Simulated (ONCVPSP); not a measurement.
## Pseudopotential generation for titanium (Ti): ONCV, PBE, scalar-relativistic.

```
Element                 : titanium
Generator               : ONCVPSP 4.0.1
Type                    : optimised norm-conserving Vanderbilt (ONCV)
Functional              : PBE
Relativity              : scalar-relativistic
Frozen core             : [Ne]
Valence charge          : 12
Reference configuration : 3s2 3p6 3d2 4s2
Partial waves           : 3s+4s: rc 2.00 bohr, ncon 3, nbas 7, qcut 6.7 1/bohr, 2 projectors; 3p: rc 1.05 bohr, ncon 4, nbas 9, qcut 8.8 1/bohr, 1 projector; 3d: rc 1.60 bohr, ncon 4, nbas 9, qcut 10 1/bohr, 2 projectors, debl 0.4 Ha
Local potential         : polynomial inside 0.90 bohr (lpopt 5, dvloc0 6 Ha)
Core correction         : polynomial model core, fcfact 0.5
```

All-electron outer shells of the reference configuration (PBE, scalar-relativistic, ld1.x):

```tsv
shell	level (eV)	outermost node (bohr)	outermost maximum (bohr)
2p	-444.26	–	0.22
3s	-62.63	0.40	0.87
3p	-38.86	0.37	0.90
4s	-4.47	1.24	2.92
3d	-4.26	–	0.98
```

What the tests gave:

```json
{"Cutoffs needed": "36 Ha and 61 Ha (the cutoffs (Ha) at which the residual kinetic energy of the hardest occupied pseudo-wave falls to 1 and 0.1 mHa per electron)", "Ghost test": "no bound ghost flagged; no localised positive-energy state flagged", "Configuration tests": "1 of 4 tests not solved or not reliable", "rms error of d²Exc/dni dnj": "2.55 mHa without and 1.57 mHa with the model core"}
```

Generation and tests took about 3 s on one core of a shared server CPU.
